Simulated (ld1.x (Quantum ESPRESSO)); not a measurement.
## Logarithmic derivatives: Li (Z = 3), PAW

Li (Z = 3), PAW, made with ld1.x (Quantum ESPRESSO) 7.5 (PBEsol, scalar-relativistic). Core none, reference 1s2 2s0.75 2p0.25. Waves: 1s (bound): rcut 0.90, rcutus 1.05 bohr; 2s (bound): rcut 0.90, rcutus 1.05 bohr; 2p (bound): rcut 3.80, rcutus 4.80 bohr; 2p channel at 0.35 Ry: rcut 3.80, rcutus 4.80 bohr. Local part: all-electron potential smoothed inside 4.05 bohr (lloc = -1). Core correction: none. Augmentation charge: PSQ, inside the norm-conserving radii.

The phase is arctan(r·u′/u) with u = r·R(r), unwrapped; energies in Ry, scanned from -6 to 5 Ry. A pole is an energy at which the radial function vanishes at the test radius. The pseudo phase is shifted by a multiple of π to meet the all-electron one at the reference energy, and phase errors are pseudo minus all-electron; the curves can meet again beyond the range given. Levels narrower than the energy grid can be missing from the lists of poles.

```csv
channel,radius (bohr),reference energy (Ry),"poles, all-electron","poles, pseudo",unbroken range about the reference energy with phases within 0.05 rad,phase error 1 Ry above the reference energy (rad)
s,5.18,-0.22,"-0.05, 1.38, 3.68","-0.05, 1.55, 4.43",below 0.4,+0.125
p,5.18,-0.09,"0.13, 1.34, 3.33","0.13, 1.41, 4.38",below 1.7,+0.014
```

Phases in the s channel:

| E (Ry) | all-electron | pseudo |
| --- | --- | --- |
| -6.00 | 1.491 | 1.491 |
| -5.74 | 1.489 | 1.489 |
| -5.48 | 1.487 | 1.487 |
| -5.22 | 1.484 | 1.484 |
| -4.96 | 1.482 | 1.482 |
| -4.70 | 1.480 | 1.480 |
| -4.44 | 1.477 | 1.477 |
| -4.18 | 1.474 | 1.474 |
| -3.92 | 1.470 | 1.470 |
| -3.66 | 1.467 | 1.467 |
| -3.40 | 1.462 | 1.462 |
| -3.14 | 1.458 | 1.458 |
| -2.88 | 1.452 | 1.452 |
| -2.62 | 1.446 | 1.446 |
| -2.36 | 1.439 | 1.439 |
| -2.10 | 1.430 | 1.430 |
| -1.84 | 1.419 | 1.419 |
| -1.58 | 1.404 | 1.404 |
| -1.32 | 1.385 | 1.385 |
| -1.06 | 1.356 | 1.356 |
| -0.80 | 1.306 | 1.306 |
| -0.54 | 1.185 | 1.186 |
| -0.28 | -0.027 | -0.025 |
| -0.02 | -1.606 | -1.603 |
| 0.24 | -1.847 | -1.833 |
| 0.50 | -2.526 | -2.356 |
| 0.76 | -4.290 | -4.147 |
| 1.02 | -4.582 | -4.532 |
| 1.28 | -4.684 | -4.647 |
| 1.54 | -4.750 | -4.710 |
| 1.80 | -4.818 | -4.759 |
| 2.06 | -4.931 | -4.812 |
| 2.32 | -5.381 | -4.889 |
| 2.58 | -7.344 | -5.073 |
| 2.84 | -7.674 | -6.197 |
| 3.10 | -7.766 | -7.486 |
| 3.36 | -7.814 | -7.684 |
| 3.62 | -7.847 | -7.758 |
| 3.88 | -7.876 | -7.800 |
| 4.14 | -7.907 | -7.828 |
| 4.40 | -7.947 | -7.851 |
| 4.66 | -8.015 | -7.873 |
| 4.92 | -8.213 | -7.894 |

Cost: the calculation behind this needed 3.4 s on one thread (processor not recorded).
